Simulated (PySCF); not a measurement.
Calculation: PBE-D3(BJ)/def2-TZVP run with PySCF.

```python
import json, numpy as np
from pyscf import gto, dft
from fastk import lowrank_exchange
atoms = """
F      0.560367     1.394360    -1.815328
Si     0.279456     0.684293    -0.376484
Si     1.927646    -0.952927     0.004193
Si    -1.929988    -0.128133    -0.317018
S      0.497904     2.297870     1.050809
H      3.291292    -0.353931    -0.125796
H      1.740295    -1.456012     1.402552
H      1.789417    -2.105586    -0.941024
H     -2.182176    -0.613645     1.077714
H     -2.896789     0.965810    -0.638914
H     -2.125732    -1.271722    -1.262906
H      0.179373     1.486465     2.089117
"""
def scf(charge, spin, dm0=None):
    mol = gto.M(atom=atoms, basis='def2-tzvp', ecp={}, charge=charge, spin=spin, verbose=4, max_memory=5040)
    mf = dft.KS(mol, xc='pbe').density_fit(auxbasis="def2-universal-jkfit")
    mf.disp = 'd3bj'
    mf.grids.level = 3
    mf.conv_tol = 1e-8
    mf.max_cycle = 60
    mf.kernel(dm0)
    if not mf.converged:
        mf = mf.newton().run(mf.mo_coeff, mf.mo_occ).undo_soscf()
    return mf
mf = scf(0, 0)
lowrank_exchange(mf)  # same exchange matrices as the stock routine, built faster for response steps
e, occ = np.ravel(mf.mo_energy), np.ravel(mf.mo_occ)
ev = 27.211386245988
occupied, empty = np.sort(e[occ > 0]) * ev, np.sort(e[occ == 0]) * ev
print("highest occupied levels (eV):", np.round(occupied[-6:], 3))
print("lowest empty levels (eV):", np.round(empty[:6], 3))
res = dict(converged=bool(mf.converged), energy=mf.e_tot, dispersion=float(mf.get_dispersion()) if mf.do_disp() else 0.0, nlc=bool(mf.do_nlc()), nao=mf.mol.nao, cycles=mf.cycles,
           occupied=occupied[-8:].tolist(), empty=empty[:8].tolist(), dipole=mf.dip_moment().tolist(), s2=float(mf.spin_square()[0]),
           mulliken=mf.mulliken_pop(verbose=3)[1].tolist(), meta_lowdin=mf.mulliken_meta(verbose=3)[1].tolist())
mf.grids = dft.gen_grid.Grids(mf.mol).set(level=1).build()  # coarser grid for the response steps
for singlet, n in ((True, 6), (False, 3)):
    td = mf.TDA(); td.singlet = singlet; td.nstates = n; td.conv_tol = 1e-4; td.kernel(); td.analyze(verbose=3)
    res["singlets" if singlet else "triplets"] = dict(e=(td.e * ev).tolist(), converged=np.ravel(td.converged).tolist(), f=td.oscillator_strength().tolist() if singlet else None)
dm = mf.make_rdm1()
res["vertical"] = []
for charge, spin in [(1, 1)]:
    ion = scf(charge, spin, np.array([dm / 2, dm / 2]) if dm.ndim == 2 else dm.sum(0))
    res["vertical"].append(dict(charge=charge, spin=spin, energy=ion.e_tot, converged=bool(ion.converged), s2=float(ion.spin_square()[0]), homo=float(np.ravel(ion.mo_energy)[np.ravel(ion.mo_occ) > 0].max() * ev)))
json.dump(res, open("result.json", "w"))
```

Output (fastk is a local helper that only speeds up exchange builds; the second block of atomic charges is the meta-Löwdin one):

```
nuclear repulsion = 430.121652240457
number of shells = 91
number of NR pGTOs = 354
number of NR cGTOs = 221
basis = def2-tzvp
ecp = {}

******** <class 'pyscf.df.df_jk.DFRKS'> ********
method = DFRKS
initial guess = minao
damping factor = 0
level_shift factor = 0
DIIS = <class 'pyscf.scf.diis.CDIIS'>
diis_start_cycle = 1
diis_space = 8
diis_damp = 0
SCF conv_tol = 1e-08
SCF conv_tol_grad = None
SCF max_cycles = 60
direct_scf = False
XC library pyscf.dft.libxc version 7.1.2
    S. Lehtola, C. Steigemann, M. J. T. Oliveira, and M. A. L. Marques,  SoftwareX 7, 1–5 (2018)
XC functionals = pbe
    J. P. Perdew, K. Burke, and M. Ernzerhof,  Phys. Rev. Lett. 77, 3865 (1996)
    J. P. Perdew, K. Burke, and M. Ernzerhof,  Phys. Rev. Lett. 78, 1396 (1997)
    J. P. Perdew, K. Burke, and M. Ernzerhof,  Phys. Rev. Lett. 77, 3865 (1996)
    J. P. Perdew, K. Burke, and M. Ernzerhof,  Phys. Rev. Lett. 78, 1396 (1997)
radial grids:
    Treutler-Ahlrichs [JCP 102, 346 (1995); DOI:10.1063/1.469408] (M4) radial grids

becke partition: Becke, JCP 88, 2547 (1988); DOI:10.1063/1.454033
grids dens level: 3
symmetrized grids: False
small_rho_cutoff = 0
Initial guess from minao.
tot grids = 159344
Calc dispersion correction with DFTD3.
Parameters: xc=pbe, version=d3bj, atm=False
init E= -1370.12634578823
  HOMO = -0.260357606988058  LUMO = -0.0948398182655859  gap/eV = 4.50397
cycle= 1 E= -1370.10635989086  delta_E= 0.02  |g|= 0.627  |ddm|= 2.64
  HOMO = -0.195612020471618  LUMO = -0.0724620959391537  gap/eV = 3.35108
cycle= 2 E= -1369.78772644437  delta_E= 0.319  |g|= 1.52  |ddm|= 1.31
  HOMO = -0.210819062653348  LUMO = -0.06744210572433  gap/eV = 3.90149
cycle= 3 E= -1370.17100431289  delta_E= -0.383  |g|= 0.126  |ddm|= 0.968
  HOMO = -0.22711565320714  LUMO = -0.0723125121650658  gap/eV = 4.21241
cycle= 4 E= -1370.17375669866  delta_E= -0.00275  |g|= 0.0717  |ddm|= 0.174
  HOMO = -0.223431522194015  LUMO = -0.074453677975088  gap/eV = 4.05389
cycle= 5 E= -1370.17490374629  delta_E= -0.00115  |g|= 0.0187  |ddm|= 0.0778
  HOMO = -0.223341166813584  LUMO = -0.0727753319278976  gap/eV = 4.09711
cycle= 6 E= -1370.17501386428  delta_E= -0.00011  |g|= 0.00695  |ddm|= 0.024
  HOMO = -0.223591198616203  LUMO = -0.0732292344462982  gap/eV = 4.09156
cycle= 7 E= -1370.17502722856  delta_E= -1.34e-05  |g|= 0.00143  |ddm|= 0.00606
  HOMO = -0.22345561263567  LUMO = -0.0731521000526992  gap/eV = 4.08997
cycle= 8 E= -1370.17502778164  delta_E= -5.53e-07  |g|= 0.000498  |ddm|= 0.00172
  HOMO = -0.223474469502134  LUMO = -0.0731772279906612  gap/eV = 4.08980
cycle= 9 E= -1370.17502785019  delta_E= -6.85e-08  |g|= 8.33e-05  |ddm|= 0.000544
  HOMO = -0.223477929270158  LUMO = -0.0731791283476539  gap/eV = 4.08984
cycle= 10 E= -1370.17502785225  delta_E= -2.06e-09  |g|= 4.22e-05  |ddm|= 0.000107
  HOMO = -0.223479206880599  LUMO = -0.0731779033317313  gap/eV = 4.08991
Extra cycle  E= -1370.17502785157  delta_E= 6.77e-10  |g|= 6.74e-05  |ddm|= 8.38e-05
converged SCF energy = -1370.17502785157
highest occupied levels (eV): [-8.768 -8.743 -8.679 -7.661 -7.434 -6.081]
lowest empty levels (eV): [-1.991 -1.526 -0.926 -0.484 -0.199  0.199]
Calc dispersion correction with DFTD3.
Parameters: xc=pbe, version=d3bj, atm=False
Dipole moment(X, Y, Z, Debye): -0.42108, -1.34417,  1.07904
 ** Mulliken atomic charges  **
charge of    0F =     -0.27483
charge of    1Si =      0.47246
charge of    2Si =     -0.02357
charge of    3Si =     -0.02586
charge of    4S =     -0.28096
charge of    5H =      0.00234
charge of    6H =     -0.01183
charge of    7H =     -0.00702
charge of    8H =     -0.01179
charge of    9H =      0.00282
charge of   10H =     -0.00651
charge of   11H =      0.16475
 ** Mulliken atomic charges  **
charge of    0F =     -0.47607
charge of    1Si =      0.69265
charge of    2Si =      0.13535
charge of    3Si =      0.13542
charge of    4S =     -0.29138
charge of    5H =     -0.04545
charge of    6H =     -0.05665
charge of    7H =     -0.05471
charge of    8H =     -0.05687
charge of    9H =     -0.04536
charge of   10H =     -0.05428
charge of   11H =      0.11735
tot grids = 48160

******** <class 'pyscf.tdscf.rks.TDA'> for <class 'pyscf.df.df_jk.DFRKS'> ********
nstates = 6 singlet
deg_eia_thresh = 1.000e-03
wfnsym = None
conv_tol = 0.0001
eigh lindep = 1e-12
eigh level_shift = 0
eigh max_cycle = 100

Excitation energies (eV)
[4.24850901 4.68888215 5.2860919  5.62354026 5.81566456 5.83362154]

** Singlet excitation energies and oscillator strengths **
Excited State   1:      4.24851 eV    291.83 nm  f=0.0182
Excited State   2:      4.68888 eV    264.42 nm  f=0.0000
Excited State   3:      5.28609 eV    234.55 nm  f=0.0210
Excited State   4:      5.62354 eV    220.47 nm  f=0.0012
Excited State   5:      5.81566 eV    213.19 nm  f=0.0055
Excited State   6:      5.83362 eV    212.53 nm  f=0.0728

******** <class 'pyscf.tdscf.rks.TDA'> for <class 'pyscf.df.df_jk.DFRKS'> ********
nstates = 3 triplet
deg_eia_thresh = 1.000e-03
wfnsym = None
conv_tol = 0.0001
eigh lindep = 1e-12
eigh level_shift = 0
eigh max_cycle = 100

Excitation energies (eV)
[3.88041634 4.32940785 4.95964873]

** Triplet excitation energies and oscillator strengths **
Excited State   1:      3.88042 eV    319.51 nm  f=0.0000
Excited State   2:      4.32941 eV    286.38 nm  f=0.0000
Excited State   3:      4.95965 eV    249.99 nm  f=0.0000

nuclear repulsion = 430.121652240457
number of shells = 91
number of NR pGTOs = 354
number of NR cGTOs = 221
basis = def2-tzvp
ecp = {}

******** <class 'pyscf.df.df_jk.DFUKS'> ********
method = DFUKS
initial guess = minao
damping factor = 0
level_shift factor = 0
DIIS = <class 'pyscf.scf.diis.CDIIS'>
diis_start_cycle = 1
diis_space = 8
diis_damp = 0
SCF conv_tol = 1e-08
SCF conv_tol_grad = None
SCF max_cycles = 60
direct_scf = False
number electrons alpha = 37  beta = 36
XC library pyscf.dft.libxc version 7.1.2
    S. Lehtola, C. Steigemann, M. J. T. Oliveira, and M. A. L. Marques,  SoftwareX 7, 1–5 (2018)
XC functionals = pbe
    J. P. Perdew, K. Burke, and M. Ernzerhof,  Phys. Rev. Lett. 77, 3865 (1996)
    J. P. Perdew, K. Burke, and M. Ernzerhof,  Phys. Rev. Lett. 78, 1396 (1997)
    J. P. Perdew, K. Burke, and M. Ernzerhof,  Phys. Rev. Lett. 77, 3865 (1996)
    J. P. Perdew, K. Burke, and M. Ernzerhof,  Phys. Rev. Lett. 78, 1396 (1997)
radial grids:
    Treutler-Ahlrichs [JCP 102, 346 (1995); DOI:10.1063/1.469408] (M4) radial grids

becke partition: Becke, JCP 88, 2547 (1988); DOI:10.1063/1.454033
grids dens level: 3
symmetrized grids: False
small_rho_cutoff = 0
tot grids = 159344
Calc dispersion correction with DFTD3.
Parameters: xc=pbe, version=d3bj, atm=False
init E= -1370.17502785157
  alpha nocc = 37  HOMO = -0.22347683751275  LUMO = -0.0731791123282687
  beta  nocc = 36  HOMO = -0.273205801921087  LUMO = -0.223476837512751

WARN: HOMO -0.22347683751275 >= LUMO -0.223476837512751

cycle= 1 E= -1369.82160635139  delta_E= 0.353  |g|= 0.195  |ddm|= 0.594
  alpha nocc = 37  HOMO = -0.46617883324424  LUMO = -0.29928558130768
  beta  nocc = 36  HOMO = -0.480910420518682  LUMO = -0.454735103083287
  HOMO = -0.466178833244  LUMO = -0.454735103083  gap/eV = 0.31140
cycle= 2 E= -1369.72629497245  delta_E= 0.0953  |g|= 0.411  |ddm|= 0.747
  alpha nocc = 37  HOMO = -0.448314402646956  LUMO = -0.269381210986252
  beta  nocc = 36  HOMO = -0.472935237908929  LUMO = -0.425508898401102
  HOMO = -0.448314402647  LUMO = -0.425508898401  gap/eV = 0.62057
cycle= 3 E= -1369.84674403779  delta_E= -0.12  |g|= 0.123  |ddm|= 0.53
  alpha nocc = 37  HOMO = -0.435340090458368  LUMO = -0.253438647944347
  beta  nocc = 36  HOMO = -0.462685282668033  LUMO = -0.414277098853924
  HOMO = -0.435340090458  LUMO = -0.414277098854  gap/eV = 0.57315
cycle= 4 E= -1369.85469924683  delta_E= -0.00796  |g|= 0.0525  |ddm|= 0.173
  alpha nocc = 37  HOMO = -0.435380276679132  LUMO = -0.254837287615836
  beta  nocc = 36  HOMO = -0.459677004838145  LUMO = -0.412078994033862
  HOMO = -0.435380276679  LUMO = -0.412078994034  gap/eV = 0.63406
cycle= 5 E= -1369.85671217064  delta_E= -0.00201  |g|= 0.0204  |ddm|= 0.0706
  alpha nocc = 37  HOMO = -0.434798211420655  LUMO = -0.253551882300387
  beta  nocc = 36  HOMO = -0.459423836411533  LUMO = -0.411373071011645
  HOMO = -0.434798211421  LUMO = -0.411373071012  gap/eV = 0.63743
cycle= 6 E= -1369.85693036033  delta_E= -0.000218  |g|= 0.00681  |ddm|= 0.0192
  alpha nocc = 37  HOMO = -0.435110534072564  LUMO = -0.253703029956607
  beta  nocc = 36  HOMO = -0.45951082746225  LUMO = -0.411416404423721
  HOMO = -0.435110534073  LUMO = -0.411416404424  gap/eV = 0.64475
cycle= 7 E= -1369.85694843889  delta_E= -1.81e-05  |g|= 0.00237  |ddm|= 0.00688
  alpha nocc = 37  HOMO = -0.435210776542593  LUMO = -0.253809959095671
  beta  nocc = 36  HOMO = -0.459613675036503  LUMO = -0.411429604993464
  HOMO = -0.435210776543  LUMO = -0.411429604993  gap/eV = 0.64712
cycle= 8 E= -1369.85695203292  delta_E= -3.59e-06  |g|= 0.000543  |ddm|= 0.00278
  alpha nocc = 37  HOMO = -0.435255372433158  LUMO = -0.253857595247323
  beta  nocc = 36  HOMO = -0.459612793408834  LUMO = -0.411429517120841
  HOMO = -0.435255372433  LUMO = -0.411429517121  gap/eV = 0.64833
cycle= 9 E= -1369.85695220608  delta_E= -1.73e-07  |g|= 0.00025  |ddm|= 0.000624
  alpha nocc = 37  HOMO = -0.435258379398959  LUMO = -0.253855111212206
  beta  nocc = 36  HOMO = -0.459612702759641  LUMO = -0.411417433848598
  HOMO = -0.435258379399  LUMO = -0.411417433849  gap/eV = 0.64875
cycle= 10 E= -1369.85695225923  delta_E= -5.31e-08  |g|= 7.1e-05  |ddm|= 0.000342
  alpha nocc = 37  HOMO = -0.435254563525066  LUMO = -0.253853604265678
  beta  nocc = 36  HOMO = -0.459609059859242  LUMO = -0.411412014743765
  HOMO = -0.435254563525  LUMO = -0.411412014744  gap/eV = 0.64879
cycle= 11 E= -1369.85695226268  delta_E= -3.45e-09  |g|= 2.04e-05  |ddm|= 8.2e-05
  alpha nocc = 37  HOMO = -0.435255611633018  LUMO = -0.253853714706158
  beta  nocc = 36  HOMO = -0.459609487330431  LUMO = -0.411413431792095
  HOMO = -0.435255611633  LUMO = -0.411413431792  gap/eV = 0.64878
Extra cycle  E= -1369.85695226203  delta_E= 6.43e-10  |g|= 3.72e-05  |ddm|= 5.95e-05
converged SCF energy = -1369.85695226203  <S^2> = 0.75281  2S+1 = 2.002808
```

Cost: around 4 core-minutes (rough).
